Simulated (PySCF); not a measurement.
Predicted microwave data (PBE0/def2-SVPD in PySCF (dipole) on a GFN2-xTB geometry, gas phase) for one isomer of C5H8N2O:

- Rotational constants: A = 5342, B = 1456, C = 1239 MHz
- Dipole components: |μa| = 0.35 D, |μb| = 1.93 D, |μc| = 0.54 D
- Inertial defect: -33.92 u·Å²
- κ: -0.89

Task: Which candidate fits, each taken in the one conformer that was computed?
A. `[CH3:1][CH2:2][O:3][c:4]1[n:5][cH:6][cH:7][nH:8]1` with C1–C2–O3–C4 -74°, C2–O3–C4–N5 0°
B. `[CH3:1][CH2:2][CH2:3][c:4]1[n:5][cH:6][n:7][o:8]1` with C1–C2–C3–C4 64°, C2–C3–C4–N5 -115°
C. `[CH3:1][CH2:2][c:3]1[n:4][n:5][c:6]([CH3:7])[o:8]1` with C1–C2–C3–N4 -104°
D. `[CH3:1][O:2][c:3]1[cH:4][cH:5][n:6]([CH3:7])[n:8]1` with C1–O2–C3–C4 180°
E. `[CH3:1][O:2][c:3]1[cH:4][n:5][cH:6][n:7]1[CH3:8]` with C1–O2–C3–C4 -1°

Result: A. It is CCOc1ncc[nH]1, an asymmetric top, point group C1. The candidates at the same level (rigid rotor, commonest isotopes):

| SMILES | A (MHz) | B (MHz) | C (MHz) | μa (D) | μb (D) | μc (D) | Δ (u·Å²) | point group | rotor |
| --- | --- | --- | --- | --- | --- | --- | --- | --- | --- |
| CCc1nnc(C)o1 | 5132 | 1386 | 1191 | 0.67 | 3.46 | 0.68 | -38.63 | C1 | near-prolate asymmetric top |
| CCCc1ncno1 | 4618 | 1398 | 1350 | 1.97 | 0.29 | 0.77 | -96.48 | C1 | near-prolate asymmetric top |
| COc1ccn(C)n1 | 4733 | 1544 | 1181 | 2.15 | 0.50 | 0.00 | -6.36 | – | asymmetric top |
| COc1cncn1C | 3425 | 1997 | 1282 | 1.75 | 3.02 | 0.00 | -6.38 | – | asymmetric top |
| CCOc1ncc[nH]1 | 5342 | 1456 | 1239 | 0.35 | 1.93 | 0.54 | -33.92 | C1 | asymmetric top |

`CCCc1ncno1` has A 14 % too low; `CCc1nnc(C)o1` has B 5 % too low; `COc1cncn1C` has B 37 % too high; `COc1ccn(C)n1` has A 11 % too low. No structure here is proved a minimum.

Run times: 5 timed runs behind this (TDDFT PBE0/def2-SVPD; inputs of 16 atoms) took 39 s to 1.7 min of wall time each (median 54 s), on one thread of Arm Neoverse V1 or Intel Xeon at 2.7 GHz (where recorded). Some hosts were shared, so the times are rough.
